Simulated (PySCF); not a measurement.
Stepwise substitution at one centre (Ga OCH3-H). Isolated molecules, 0 K electronic values unless said otherwise. One relaxed conformer stands for each flexible species; it need not be the lowest. Strings in code marks are SMILES.

The numbers are results of PySCF 2.14.0 with ωB97X-D3(BJ)/def2-TZVP // B3LYP-D3(BJ)/def2-SVP, not measurements. Delta-SCF ions had no search for a lower state. Excitations are Tamm–Dancoff values on a coarser integration grid. The basis has no diffuse functions, so Rydberg states are missing or too high.

```tsv
species	vertical ionisation energy (Delta-SCF) (eV)	S1–T1 gap (TDA) (eV)	S1 oscillator strength	HOMO (eV)	S1 excitation (TDA) (eV)
0 of 3 OCH3 replaced by H	10.24	0.35	0.000	-10.34	6.19
1 of 3 OCH3 replaced by H (`C[O][GaH][O]C` (C–O–Ga–O torsion 0°, O–Ga–O–C torsion -180°))	10.05	0.62	0.003	-10.14	6.58
2 of 3 OCH3 replaced by H	10.22	0.28	0.002	-10.34	5.75
```
